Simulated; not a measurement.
`BN([SiH3])[SiH2]C` → `BN([SiH3])[SiH3]` + `[CH2]` (triplet) at 600 K and 1 bar (formal loss of a carbene).

Gas-phase electronic energies from the program, PBE0-D4/def2-TZVP geometries. CCSD(T)/CBS adds triple-zeta CCSD(T) − MP2 to the extrapolated MP2 energy (def2 sets, frozen cores). This one scheme is used for every species. Triplets are unrestricted, without spin–orbit coupling. Each species was taken in one conformer, which may not be the lowest.

```csv
species,CCSD(T)/CBS energy (Eh),H − E (kJ/mol),S (J/(mol·K))
`BN([SiH3])[SiH2]C`,-701.80462,363.8,507.0
`BN([SiH3])[SiH3]`,-662.52490,273.2,451.2
`[CH2]` (triplet),-39.09499,66.5,220.8
```

H − E and S are ideal-gas, rigid-rotor, harmonic terms from PBE0-D4/def2-TZVP, for one conformer and one mirror image of each species, with the whole ground term of open shells counted as degenerate. 1 Eh = 2625.50 kJ/mol, R = 8.31446 J/(mol·K).

Problem. By hand: ΔE, ΔH, ΔS and ΔG.

Solution. ΔE = (-662.52490) + (-39.09499) − (-701.80462) = 0.18473 Eh = 485.0 kJ/mol. Δ(H − E) = 273.2 + 66.5 − 363.8 = -24.1, so ΔH = 460.9 kJ/mol. ΔS = 451.2 + 220.8 − 507.0 = 165.0 J/(mol·K). ΔG = 460.9 − 600 × (165.0)/1000 = 361.9 kJ/mol.

Problem. By hand: the equilibrium constant, and the temperature at which ΔG would vanish if ΔH and ΔS stayed fixed.

Solution. log₁₀ K = −ΔG/(RT ln 10) = -31.5. ΔG = 0 at ΔH/ΔS = 2793 K, far beyond where these terms or the molecules hold.

The number of gas molecules changes by +1, which sets the sign of ΔS. A doubt of 5 kJ/mol in ΔE shifts log₁₀ K by 0.4 here. Other conformers and mirror images would add mixing entropy, several J/(mol·K) or more a flexible species. Modes under 60 cm⁻¹, often nearly free rotors, make the harmonic entropy too high. A triplet takes part, so the spin changes. These are equilibria of isolated gas molecules and say nothing of rates. Largest T1 diagnostic: 0.013 (customary marks: 0.02 for closed shells, 0.045 for open ones).

Wall-clock times of runs on species here (3 to 15 atoms): PBE0-D4/def2-TZVP relaxation (3 runs), 2.4 to 64 s each on 2 to 4 threads, plus one NVIDIA H100 GPU for one of the runs; PBE0-D4/def2-TZVP vibrational analysis (3 runs), 1.9 s to 3.5 min each on 2 to 4 threads, plus one NVIDIA H100 GPU for one of the runs. They ran on AMD EPYC 7R13 or Arm Neoverse N1. The hosts and some GPUs were shared, and the program was a development build.
